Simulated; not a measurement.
```yaml
crystal:
  periodic: [false, false, false]
  atoms:
    - {symbol: S, position_ang: [-1.299554, -0.069475, -0.152366]}
    - {symbol: S, position_ang: [1.589057, -1.695138, -0.374615]}
    - {symbol: S, position_ang: [1.436770, 1.746013, -0.652221]}
    - {symbol: S, position_ang: [2.093937, 0.139090, 0.578512]}
    - {symbol: S, position_ang: [-0.215610, -2.357580, 0.298907]}
    - {symbol: S, position_ang: [-3.180826, -0.109393, 0.382032]}
    - {symbol: S, position_ang: [-0.423763, 2.346492, -0.080248]}
basis:
  gaussian: {orbitals: def2-TZVPD, initial_orbitals: start.molden}
total_charge: -1
magnetization: {spin_polarized: true, initial_magnetization: 1}
hamiltonian: {xc: {name: wB97X-V}}
scf: {omitted_lower_state_checks: [starts]}
output: {orbitals: {seedname: orbitals}}
```

The file start.molden holds the orbitals of an earlier run on this structure, at another level or in another basis.

```sh
$ dft run in.yaml --threads 4 --pin off --events-out ev --progress --plain --max-ram 4787MiB
```

Problem. Does this run fit into the memory that it is given?

Solution. No. It has 322 basis functions, and the program plans for 6 GiB where 5 GiB are given.

Time and hardware: the wB97X-V/def2-TZVPD single point behind this (7 atoms in its input) lasted 7 s of wall time on 4 threads of Arm Neoverse V1. The host was shared, and the program was a development build.
